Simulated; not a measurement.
Values are calculated unless marked as measured or tabulated.
Np+, configuration [Rn] 5f4 6d1 7s1 (the NIST ground configuration). Code: a radial shooting solver on a logarithmic mesh with Libxc functionals. Model: Dirac Kohn-Sham, Wu-Cohen GGA, spin-unpolarised, spherical densities, finite nucleus; open shells fill j = l - 1/2 first; Fermi nuclear charge, rms radius 5.7436 fm.

Unscreened Slater integrals over Kohn-Sham orbitals (hartree). Large and small components are both included. Empty in this configuration: 5f7/2.

F0(6d3/2,6d3/2): 0.31926
F2(6d3/2,6d3/2): 0.16670
F0(6d3/2,7s1/2): 0.27006
G2(6d3/2,7s1/2): 0.10207
F0(6d3/2,5f5/2): 0.39412
F2(6d3/2,5f5/2): 0.13345
G1(6d3/2,5f5/2): 0.089006
G3(6d3/2,5f5/2): 0.063400
F0(6d3/2,6p3/2): 0.37523
F2(6d3/2,6p3/2): 0.17732
G1(6d3/2,6p3/2): 0.19907
G3(6d3/2,6p3/2): 0.12359
F0(6d3/2,5f7/2): 0.39199
F2(6d3/2,5f7/2): 0.13613
G3(6d3/2,5f7/2): 0.067096
G5(6d3/2,5f7/2): 0.049347
F0(7s1/2,7s1/2): 0.24407
F0(7s1/2,5f5/2): 0.30562
G3(7s1/2,5f5/2): 0.022074
F0(7s1/2,6p3/2): 0.29598
G1(7s1/2,6p3/2): 0.036265
F0(7s1/2,5f7/2): 0.30458
G3(7s1/2,5f7/2): 0.023691
F0(5f5/2,5f5/2): 0.66089
F2(5f5/2,5f5/2): 0.32189
F4(5f5/2,5f5/2): 0.20771
F0(5f5/2,6p3/2): 0.54079
F2(5f5/2,6p3/2): 0.24169
G2(5f5/2,6p3/2): 0.16670
G4(5f5/2,6p3/2): 0.12140
F0(5f5/2,5f7/2): 0.65070
F2(5f5/2,5f7/2): 0.31617
F4(5f5/2,5f7/2): 0.20379
G2(5f5/2,5f7/2): 0.31582
G4(5f5/2,5f7/2): 0.20361
G6(5f5/2,5f7/2): 0.14851
F0(6p3/2,6p3/2): 0.48584
F2(6p3/2,6p3/2): 0.26506
F0(6p3/2,5f7/2): 0.53553
F2(6p3/2,5f7/2): 0.24242
G2(6p3/2,5f7/2): 0.17163
G4(6p3/2,5f7/2): 0.12426
F0(5f7/2,5f7/2): 0.64091
F2(5f7/2,5f7/2): 0.31092
F4(5f7/2,5f7/2): 0.20022
F6(5f7/2,5f7/2): 0.14597

Run time: the run behind this took 0.21 s of wall time on one thread (processor not recorded).
